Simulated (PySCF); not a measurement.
**EPR parameters of C8H9O**

Compound: C8H9O (doublet state).
Cartesian coordinates in Å at the GFN2-xTB level; atoms count from 1:
```
atom  x, y, z in Å
C1    -0.9699    2.1188   -0.6103
C2    -0.6334    1.0053    0.0087
C3     0.4722    0.0276   -0.0517
C4     1.5774   -0.0770   -0.8489
C5     2.5820   -1.1617   -0.7325
C6    -0.0734   -0.6936    1.0145
C7    -1.2780    0.2046    1.1402
C8    -2.5372   -0.5112    0.7462
O9    -3.4839   -0.6958    1.4584
H10   -0.3598    2.5367   -1.3935
H11   -1.8643    2.6601   -0.3507
H12    1.7452    0.6718   -1.6089
H13    2.3040   -1.8719    0.0406
H14    3.5629   -0.7458   -0.4939
H15    2.6839   -1.6888   -1.6829
H16    0.1887   -1.5856    1.5469
H17   -1.4207    0.7164    2.0951
H18   -2.5044   -0.9036   -0.2890
```

The hyperfine couplings belong to this conformer and change with its torsions.

The species is `C=C1/C(=C/C)[CH][C@@H]1C=O` [radical].

Method: UKS B3LYP, pcH-1 on C H O, non-relativistic, mean-field spin-orbit, GIAO in PySCF 2.14.0. Isolated species at its GFN2-xTB geometry (one conformer only). The geometry wasn't refined by DFT: couplings that depend on bond lengths, twists or pyramidal angles can differ widely from those at the functional's own minimum. Stability of the SCF solution: not tested. ⟨S²⟩ is 0.782 where a pure state has 0.75.

* g1, g2, g3: 2.00221, 2.00276, 2.00316
* g_iso: 2.00271
* Form of g: rhombic: the two nearest values differ by 42 % of g3 − g1
* ⟨S²⟩: 0.7824 (exact 0.7500)
* Total energy: -385.39989 Eh

Hyperfine couplings atom by atom, in MHz; T1 to T3 are the principal values of the dipolar part; ρ(0) is the spin density at the nucleus:

```tsv
atom	isotope	a_iso	T1	T2	T3	Mulliken spin population	ρ(0) (bohr⁻³)
C1	13C	-7.1	-12.3	5.6	6.7	-0.08	-0.0064
C2	13C	13.3	-3.0	-2.7	5.7	0.06	0.0119
C3	13C	-48.9	-25.5	8.4	17.1	-0.24	-0.0435
C4	13C	53.6	-51.4	-49.9	101.3	0.65	0.0477
C5	13C	-20.6	-1.5	0.5	1.0	-0.05	-0.0184
C6	13C	61.5	-50.6	-48.6	99.2	0.64	0.0547
C7	13C	-21.7	-1.9	0.9	1.0	-0.05	-0.0193
C8	13C	46.9	-3.5	-2.4	5.8	0.02	0.0417
O9	17O	-0.7	-6.8	1.8	5.0	0.01	0.0012
H10	1H	5.1	-3.5	-1.4	4.9	0.00	0.0011
H11	1H	5.4	-2.2	-1.0	3.2	0.00	0.0012
H12	1H	-41.0	-24.4	-0.8	25.1	-0.03	-0.0092
H13	1H	1.7	-3.3	-1.2	4.4	0.00	0.0004
H14	1H	69.1	-3.5	-2.4	5.9	0.03	0.0155
H15	1H	64.9	-3.5	-2.4	5.9	0.02	0.0145
H16	1H	-40.0	-22.6	-0.9	23.5	-0.02	-0.0089
H17	1H	64.0	-2.9	-2.5	5.4	0.03	0.0143
H18	1H	0.8	-2.9	-1.4	4.3	0.00	0.0002
```

The largest Mulliken spin populations are on C4 (+0.65), C6 (+0.64), C3 (-0.24) and C1 (-0.08). The positive populations add up to 1.47 and the negative ones to -0.47, together 2S = 1. The angles at C4 add up to 360.0°, so it is planar; its axial dipolar tensor and the negative coupling of its proton fit spin in a p orbital normal to that plane.

Under fast tumbling the dipolar parts average out, and these isotropic splittings remain (the largest six): 1 × 1H (H17, I = 1/2, 2 lines) with 2.28 mT, 3 × 1H (H13/H14/H15, I = 1/2, 4 lines) with 1.61 mT, 1 × 1H (H12, I = 1/2, 2 lines) with 1.46 mT, 1 × 1H (H16, I = 1/2, 2 lines) with 1.43 mT, 1 × 1H (H11, I = 1/2, 2 lines) with 0.19 mT and 1 × 1H (H10, I = 1/2, 2 lines) with 0.18 mT.

Nuclei that the bonding pattern makes equivalent are averaged, as if the motion that swaps them (rotation, inversion, ring flip) were fast. The three 1H nuclei of mean +45.3 MHz run from 1.7 to 69.1 MHz in the frozen geometry.

The 13C coupling of C6 (61.5 MHz) shows only in satellite lines or after enrichment, since that isotope makes up about 1.07 % of natural carbon.

Examples of negative spin density at the nucleus (bohr⁻³): C3 (-0.0435), C7 (-0.0193) and C5 (-0.0184).

The PySCF run behind this (18 atoms in its input) needed 1.8 min (wall time) on one thread of Arm Neoverse V1, with a peak memory of 1 GiB. The host was shared with other jobs.
